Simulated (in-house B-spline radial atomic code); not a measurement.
Inner levels of astatine as electrons are removed. A shift is the extra binding of the orbital against the neutral atom ([Xe] 4f14 5d10 6s2 6p5). Computed with a B-spline radial code for spherical atoms: non-relativistic Hartree-Fock, average of the configuration, point nuclei.

This level leaves out relativity, spin-orbit splitting included, which matters for heavy ions.

```csv
ion,configuration,shift of 3p (eV),shift of 2p (eV),shift of 4p (eV),radius of 3p (bohr),radius of 2p (bohr),radius of 4p (bohr),Σ<r²> (bohr²),change of density at nucleus (bohr⁻³)
At47+,[Kr] 4d2,2240.2,2334.38,1904.75,0.1746,0.063063,0.35864,2.035,640.65
At48+,[Kr] 4d1,?,?,?,?,?,?,?,?
At49+,[Ar] 3d10 4s2 4p6,2405.28,2519.73,2032.49,0.17414,0.063038,0.35533,1.739,793.39
At50+,[Ar] 3d10 4s2 4p5,?,?,?,?,?,?,?,?
At51+,[Ar] 3d10 4s2 4p4,2565.86,2701.83,2162.28,0.17397,0.063016,0.35199,1.4375,958.96
At52+,[Ar] 3d10 4s2 4p3,2647.07,2794.13,2227.82,0.1738,0.063004,0.35043,1.2906,1043.55
At53+,[Ar] 3d10 4s2 4p2,2728.88,2887.25,2293.79,0.17362,0.062991,0.34889,1.1462,1129.34
```

(1) Fill in the row of At48+.

(2) Fill in the row of At50+.

Answers

(1) shift of 3p (eV): 2322.34; shift of 2p (eV): 2426.51; shift of 4p (eV): 1968.36; radius of 3p (bohr): 0.17437; radius of 2p (bohr): 0.063051; radius of 4p (bohr): 0.35698; Σ<r²> (bohr²): 1.8853; change of density at nucleus (bohr⁻³): 716.34.

(2) shift of 3p (eV): 2485.26; shift of 2p (eV): 2610.36; shift of 4p (eV): 2097.17; radius of 3p (bohr): 0.17415; radius of 2p (bohr): 0.063028; radius of 4p (bohr): 0.35356; Σ<r²> (bohr²): 1.5869; change of density at nucleus (bohr⁻³): 875.58.

Run times: 8 timed runs behind this took 0.04 to 0.13 s of wall time each (median 0.07 s), on one thread (processor not recorded).
